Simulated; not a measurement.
Saddle point of CH6FNSn, closed shell (CH₆FNSn ([CH3][NH][SnH2][F]) → CH₅NSn ([CH3][N][SnH2]) + HF; bonds formed: F2–H5; bonds broken: Sn1–F2, N3–H5), PBE0-D4/def2-TZVP structure:

Sn1  (-1.161, -0.237, -0.990)
F2  (0.666, -2.061, -1.072)
N3  (0.160, -0.302, 0.394)
C4  (0.727, 0.821, 1.091)
H5  (0.689, -1.360, -0.214)
H6  (-2.037, -1.538, -1.604)
H7  (-1.737, 1.304, -1.503)
H8  (0.627, 0.684, 2.175)
H9  (0.267, 1.786, 0.846)
H10  (1.799, 0.902, 0.877)
(Å)

Energies are electronic, without zero-point energy. Barriers and step energies count from the start structure reached by relaxing down the imaginary mode; all methods use the PBE0-D4 structures, on which another method's saddle can fall below an end. Program: an electronic-structure code. Basis: def2-TZVPP, with def2-QZVPP for the basis limit. Cores are frozen in the correlated methods. Filled d shells of the heavier atoms are correlated. Core potentials replace the inner electrons of the atoms past krypton. The def2 sets are not built for correlating such inner shells, so the correlated values are less sure here. B3LYP uses VWN-RPA correlation. Extrapolation: Hartree–Fock as exp(−7.88 √X), correlation as X^−2.97.

| method | barrier (kcal/mol) | step energy (kcal/mol) |
| --- | --- | --- |
| SPW92 | ? | 48.48 |
| PBE-D4 | 51.81 | 48.80 |
| BLYP-D4 | ? | 47.97 |
| r2SCAN-D4 | 58.07 | 55.02 |
| B97M-V | 62.35 | 58.54 |
| PBE0-D4 | 59.68 | 55.54 |
| B3LYP-D4 | 59.01 | 53.76 |
| r2SCAN0-D4 | 63.14 | 59.08 |
| BHLYP-D4 | 67.89 | 61.96 |
| CAM-B3LYP-D4 | 63.14 | 58.81 |
| wB97X-V | 65.66 | 62.01 |
| wB97M-V | 63.81 | 60.06 |
| B2PLYP | ? | 53.21 |
| PBE-QIDH | 63.20 | 57.45 |
| RPA on PBE | 59.57 | 52.43 |
| HF | 80.67 | 72.25 |
| MP2 | 59.93 | 51.68 |
| CCSD | 65.23 | 57.42 |
| CCSD(T) | 61.06 | 53.41 |

Q: Fill in the withheld barriers. (Judge from chemistry; the value comes from the calculation.)

A: Computed: BLYP-D4 52.63; B2PLYP 59.59; SPW92 48.40 kcal/mol. Each is the energy of the saddle less that of the start structure, by the same method.

For comparison, the barrier by CCSD(T) at an estimated basis limit (MP2 extrapolated from triple and quadruple zeta, plus CCSD(T) − MP2 in triple zeta) is 61.72 kcal/mol.

T1 diagnostic: at most 0.023. The restricted Hartree–Fock reference is unstable towards an unrestricted one at one or more of these structures.

Labels in which every atom is bracketed show which atoms are joined, not bond orders.

For scale, one of the runs: CCSD(T)/def2-TZVPP, 227 basis functions, launched by `dft run in.yaml --threads 4 --pin off --events-out ev --progress --plain --max-ram 9574MiB`. Time: 2.8 min of wall clock on 4 CPU threads of an Arm Neoverse V2; the host was shared. Peak host memory: 4.4 GiB.
